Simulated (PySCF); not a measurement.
# Heteronuclear NMR

Bonds (- single, = double, # triple, : aromatic): C1:N2 1.321 Å, N2:N3 1.312 Å, N3:N4 1.315 Å, N4:C5 1.330 Å, C5-C6 1.462 Å, C6-C7 1.506 Å, C7-C8 1.491 Å, C5:C1 1.409 Å, C8-C6 1.507 Å. C1 carries H9; N3 carries H10; C6 carries H11; C7 carries H12, H13; C8 carries H14, H15. H13, H15 are cis to C5 on the ring; H12, H14 are trans to C5 on the ring.

- geometry from GFN2-xTB
- σ from GIAO-PBE0/pcSseg-1
- program: PySCF
- no relativistic terms, one conformer, gas phase, equivalent nuclei averaged

Q: Where does $^{15}$N resonate?

A: 
```
atoms                         environment  σ (ppm)  δ (ppm)
   N2  pyridine-type nitrogen of an azole    -96.2    -59.4
   N4  pyridine-type nitrogen of an azole    -77.5    -76.6
   N3          pyrrole-type ring nitrogen      8.9   -156.2
```

Shieldings were converted by a linear fit to measured shifts: $^{15}$N: δ = -148.07 − 0.921σ (rms 6.3 ppm, 71 shifts vs CH3NO2, solution or neat liquid). Occasional misses reach two or three times the rms, and more in compound classes unlike the fitted ones.

On a 300 MHz spectrometer $^{15}$N resonates near 30.4 MHz, so 1 ppm is 30.4 Hz.

Cost: the PBE0/pcSseg-1 NMR shielding run behind this (15 atoms in its input) needed 37 s (wall time) on one thread of Intel Xeon Platinum 8175M, with a peak memory of 0.93 GiB. The host was shared with other jobs, which can slow a run.
